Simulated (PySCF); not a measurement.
Work out the structure from these simulated measurements.

Formula: C3H8O3SSi.

* Dipole: 3.96 D [B3LYP/def2-SVPD]
* 13C NMR: chemical shifts (computed TMS as zero) by class: 151.0 (1 C), 103.4 (1 C), 48.7 (1 C) ppm [GIAO KT2/pcSseg-1]
* Polarisability: 95.4 au [B3LYP/def2-SVPD]
* Rotational structure: rotational constants A, B, C: 2.625, 1.042, 0.904 GHz [PBE0-D3(BJ)/def2-SVP]
* Valence photoelectron: vertical ionisation energy: 9.70 eV [ΔSCF B3LYP/def2-SVPD]
* NMR, other nuclei: isotropic shieldings of nuclei other than C and H, by class: 93 (2 O), 198 (1 O), 397 (1 Si), 238 (1 S) ppm [GIAO KT2/pcSseg-1]
* Triplet: lowest triplet excitation (Tamm–Dancoff): 4.14 eV [TDA B3LYP/def2-SVPD]

Gas-phase values; electronic properties from PySCF, density fitting. Levels stand in brackets. Isolated species at its PBE0-D3(BJ)/def2-SVP geometry (one conformer only). NMR values are class means; diastereotopic atoms form classes of their own.

Q: Propose a structure and show how it fits.

A: Numbering: `[CH3:1][S:2](=[O:3])(=[O:4])/[CH:5]=[CH:6]\[O:7][SiH3:8]`. 3 carbons fall into 3 classes; from least to most shielded: vinylic carbon bearing oxygen [C6] (151.0 ppm), alkene CH carbon [C5] (103.4 ppm), S-methyl carbon [C1] (48.7 ppm). The other shieldings belong to: 93 ppm, sulfonyl oxygen [O3/O4]; 198 ppm, silyl ether oxygen [O7]; 397 ppm, oxygen-bound silicon [Si8]; 238 ppm, sulfonyl sulfur [S2]. The first electron is taken from the HOMO, whose largest Löwdin shares are 0.37 on the alkene CH carbon, 0.21 on the silyl ether oxygen, 0.18 on the vinylic carbon bearing oxygen and 0.05 on a sulfonyl oxygen. The optimised geometry has point group C1 and is an asymmetric top. Structure: `CS(=O)(=O)/C=C\O[SiH3]`. Computed isomers that give other values at the same levels: `C[S@@](=O)CC(=O)O[SiH3]` (rotational constant A: 4.115 GHz; this holds for the one conformer computed); `O=S(=O)(O)C1C[SiH2]C1` (rotational constant A: 2.925 GHz; this holds for the one conformer computed). The assignments are read from this structure; whether some other isomer fits the data as well wasn't checked.

Conformer computed: `[CH3:1][S:2](=[O:3])(=[O:4])/[CH:5]=[CH:6]\[O:7][SiH3:8]`: C1–S2–C5–C6 101°, C5–C6–O7–Si8 -8°.

Wall times with 16 atoms in the input: KT2/pcSseg-1 NMR shielding, 34 s; TDDFT B3LYP/def2-SVPD, 5.7 min; PBE0-D3(BJ)/def2-SVP geometry optimisation (3 runs), 3 to 9.4 min each. They ran on one thread of Arm Neoverse N1 or Arm Neoverse V2. Each time covers all that its run computed. The hosts were shared, so the times are rough.
